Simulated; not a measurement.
Er III, 66 electrons, occupied as [Xe] 4f11 5d1 (not the ground configuration).

All-electron calculation, scalar-relativistic Kohn-Sham, exchange-only PBE, spin-polarised, spherical densities, finite nucleus; open shells are filled with parallel spins first (spin-orbit coupling, left out, can overturn this in heavy ions); Fermi nuclear charge, rms radius 5.2516 fm. Program: a radial shooting solver on a logarithmic mesh with Libxc functionals.

Energy parts (Ry):
total: -26160.6541
kinetic: 28364.8724
electron-nucleus: -64112.6025
Hartree: 10133.1855
exchange: -546.1096

Orbitals (lengths in bohr, moments of r in powers of bohr; <r^-3> diverges for s and p1/2; r(max) is where P^2 peaks):
orbital  occ.  eigenvalue (Ry)   r(max)  <r^-3>
1s down     1        -4217.605  0.01286       -
1s up       1        -4217.605  0.01286       -
2s up       1        -709.8194  0.07324       -
2s down     1        -709.8149  0.07324       -
2p up       3        -628.0632  0.05956   14320
2p down     3        -628.0598  0.05956   14320
3s up       1        -160.2807   0.2072       -
3s down     1        -160.1791   0.2072       -
3p up       3        -135.4054   0.2039    3083
3p down     3        -135.3038   0.2039    3087
3d up       5        -104.2327   0.1664   409.2
3d down     5        -104.1544   0.1663   409.7
4s up       1        -32.91196   0.4737       -
4s down     1        -32.69233   0.4737       -
4p up       3        -24.71891   0.4951   698.5
4p down     3        -24.50272   0.4951   697.6
4d up       5        -13.73888   0.5112   78.06
4d down     5        -13.52578   0.5112   77.88
5s up       1         -5.14002    1.102       -
5s down     1         -5.00694    1.106       -
5p up       3         -3.20258    1.256   91.62
5p down     3         -3.08602    1.261   90.04
4f up       7         -1.74532   0.5050   11.27
4f down     4         -1.54718   0.5060   11.11
6s up       0         -1.16982    2.915       -
6s down     0         -1.09402    2.935       -
5d up       1         -1.09376    1.812   4.055
5d down     0         -1.00611    1.831   3.890
6p up       0         -0.82886    3.635   10.73

The highest occupied level is 5d up at -14.881 eV. The configuration is held as typed, so some empty levels lie below it. The electron density at the nucleus is 9.197e+05 e/bohr^3 (large components only). The spin density at the nucleus is -2.67 e/bohr^3 (1s 0.01, 2s -0.85, 3s -10.43, 4s 2.73, 5s 5.88). The density falls to 0.001 e/bohr^3 at r = 3.66 bohr. Summed over all electrons, <r^2> = 40.66 bohr^2, which gives a Langevin (diamagnetic) susceptibility term of -32.2 x 10^-6 cm^3/mol. Spin moment in Bohr magnetons: 4.

Cost: the calculation behind this took 0.24 s of wall time on one thread (processor not recorded).
